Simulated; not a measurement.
## One elementary step

Start structure (SnHCl3, singlet), relaxed at PBE0-D4/def2-TZVP:

```xyz
5
angstrom
Sn 1.2020 0.1731 -0.8328
Cl 1.3125 -2.0793 -0.1167
Cl -1.1309 0.1661 -1.4941
H -1.1362 0.7388 0.7654
Cl -0.2473 1.0014 1.6782
```

The step: SnCl₂ + HCl → SnCl₂ + HCl; bonds formed: Sn1–Cl5, Cl3–H4; bonds broken: Sn1–Cl3, H4–Cl5. Program: an electronic-structure code. Basis: def2-TZVPP and def2-QZVPP. Cores are frozen in the correlated methods. Filled d shells of the heavier atoms are correlated. Core potentials replace the inner electrons of the atoms past krypton. The def2 sets are not built for correlating such inner shells, so the correlated values are less sure here. Extrapolation: Hartree–Fock as exp(−7.88 √X), correlation as X^−2.97. Energies below are by CCSD(T) at an estimated basis limit (MP2 extrapolated from triple and quadruple zeta, plus CCSD(T) − MP2 in triple zeta).

Task: What are the electronic barrier and the energy of the step, from the start structure to the end structure? (Judge from chemistry; the value comes from the calculation.)

Result: The calculation gives: Barrier 23.0 kJ/mol; step energy 0.0 kJ/mol (both ends alike: a degenerate step); reverse barrier, their difference, 23.0 kJ/mol. Barrier and step energy count from the start structure, the reverse barrier from the end structure.

The saddle point: One imaginary mode of 306i cm⁻¹.
```tsv
pair	start (Å)	saddle (Å)	end (Å)
Sn1–Cl5	3.02	2.63	2.43
Cl3–H4	2.33	1.56	1.30
Sn1–Cl3	2.42	2.63	3.01
H4–Cl5	1.30	1.56	2.33
```

Zero-point energy (harmonic, PBE0-D4): ZPE is 27.0 kJ/mol at the start and 20.9 kJ/mol at the saddle, so the barrier goes from 23.0 to 16.8 kJ/mol.

No T1 diagnostic of these runs exceeds 0.013.

For scale, one of the runs: CCSD(T)/def2-TZVPP, 190 basis functions (an equivalent command: `dft run in.yaml --threads 4`). Time: 53 s of wall clock on 4 CPU threads; the host was shared. Peak host memory: 2.1 GiB.
